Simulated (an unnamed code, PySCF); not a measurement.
Constitutional and geometric isomers with formula CH8Si3. All species are isolated molecules in the gas phase. One relaxed conformer stands for each flexible species; it need not be the lowest. Strings in code marks are SMILES.

Quantity: electronic energy of isomers of CH8Si3 relative to `C1[SiH2][SiH2][SiH2]1`, in kJ/mol. The restricted reference of `C=[SiH][SiH2][SiH3]`, `C[SiH2][SiH]=[SiH2]`, `C[Si](=[SiH2])[SiH3]` and `C/[SiH]=[SiH]\[SiH3]` is unstable towards unrestricted orbitals.

Level 1: PBE-D3(BJ)/def2-TZVP // PBE0-D3(BJ)/def2-TZVP (PySCF)
Level 2: PBE0-D3(BJ)/def2-TZVP (PySCF)
Level 3: frozen-core MP2/cc-pVTZ // PBE0-D3(BJ)/def2-TZVP (unnamed code)
Level 4: HF/cc-pVTZ // PBE0-D3(BJ)/def2-TZVP (unnamed code)

```json
[
 {"species": "`C/[SiH]=[SiH]\\[SiH3]`", "level 1": "91.4", "level 2": "[?]", "level 3": "103.1", "level 4": "110.3"},
 {"species": "`C[SiH2][SiH]=[SiH2]` (C–Si–Si–Si torsion 105°)", "level 1": "91.3", "level 2": "[?]", "level 3": "101.3", "level 4": "[?]"},
 {"species": "`C[Si](=[SiH2])[SiH3]`", "level 1": "[?]", "level 2": "108.6", "level 3": "106.7", "level 4": "113.6"},
 {"species": "`[SiH2]=C([SiH3])[SiH3]`", "level 1": "114.1", "level 2": "118.7", "level 3": "85.2", "level 4": "[?]"},
 {"species": "`C=[SiH][SiH2][SiH3]` (C–Si–Si–Si torsion 111°)", "level 1": "124.1", "level 2": "138.7", "level 3": "131.3", "level 4": "128.1"}
]
```

Some entries are withheld; supply them.


- `C/[SiH]=[SiH]\[SiH3]`, level 2: 104.8
- `C[SiH2][SiH]=[SiH2]` (C–Si–Si–Si torsion 105°), level 2: 104.5
- `C[SiH2][SiH]=[SiH2]` (C–Si–Si–Si torsion 105°), level 4: 107.5
- `C[Si](=[SiH2])[SiH3]`, level 1: 95.4
- `[SiH2]=C([SiH3])[SiH3]`, level 4: 84.2
